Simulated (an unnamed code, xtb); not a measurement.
One start relaxed at several levels (xtb for GFN2-xTB, else the unnamed code in def2-TZVPD with def2 ECPs; the unnamed code runs restricted): [SnO2F]−, start shape: trigonal planar.

```xyz
4

Sn    -0.0252     0.0154    -0.0033
O     -0.1258     1.4183    -1.2910
O     -1.5431    -0.4015     1.0731
F      1.6942    -1.0321     0.2212
```
Charge -1, spin multiplicity 1.

Bonds are judged by distance (1.2 times the sum of covalent radii, 1.32 for bridging hydrogen, 1.5 where pieces are held stiffly; atoms across a flat four-ring of two O, N, S or halogen bridges, and doubly bridged s-block atoms, are not joined).

```
level        first stationary point  lowering from it (kcal/mol)                                        final structure  point group  F–Sn bonds (Å)  O–Sn bonds (Å)  lowest mode (cm⁻¹)  rough cost (core-s, shared machine)
-----------  ----------------------  ---------------------------  -----------------------------------------------------  -----------  --------------  --------------  ------------------  -----------------------------------
GFN2-xTB                    minimum                          0.0                            same bonds, trigonal planar          C2v           2.053           1.760                 129                                    -
PBE0-D3(BJ)                 minimum                          0.0  same bonds, planar with angles of 107°, 107° and 145°          C2v           1.985           1.845                 178                                  100
```
